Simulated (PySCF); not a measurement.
Ga(H)(Cl)2(NH3) (Cl2GaH4N), SMILES N.[GaH]([Cl])[Cl] (of its parts, which are bonded in the computed structure), neutral, multiplicity 1.

Geometry optimised at PBE0-D3(BJ)/def2-SVP. The structure was generated by enumeration; whether it is a known compound was not checked.

Two levels are set side by side: PBE/def2-TZVP (PySCF) and CAM-B3LYP/def2-TZVP (PySCF). Same geometry, gas phase. Differences are taken from unrounded values.

```tsv
quantity	CAM-B3LYP
orbital gap (eV)	10.05
highest occupied level (eV)	-9.61
lowest empty level (eV)	0.44
dipole moment (D)	6.07
mean polarisability (bohr³)	60.0
```

**Question.** What does PBE give, and how far is it from CAM-B3LYP? (The exact figures need the calculation; the answer reports its results.)

**Answer.** 
```
quantity                       PBE  PBE minus CAM-B3LYP
---------------------------  -----  -------------------
orbital gap (eV)              5.75                -4.30
highest occupied level (eV)  -6.89                 2.72
lowest empty level (eV)      -1.15                -1.58
dipole moment (D)             5.91                -0.16
mean polarisability (bohr³)   63.5                  3.5
```

PBE's occupied levels lie high since its potential decays too fast outside the molecule; exact exchange lowers them and widens the gap. PBE's more diffuse valence density responds more strongly to a field. Differences between two approximate levels are no errors against the true value.

Rough cost on one machine, each run with all the roots and properties that it gave: CAM-B3LYP against PBE within a factor of 2.
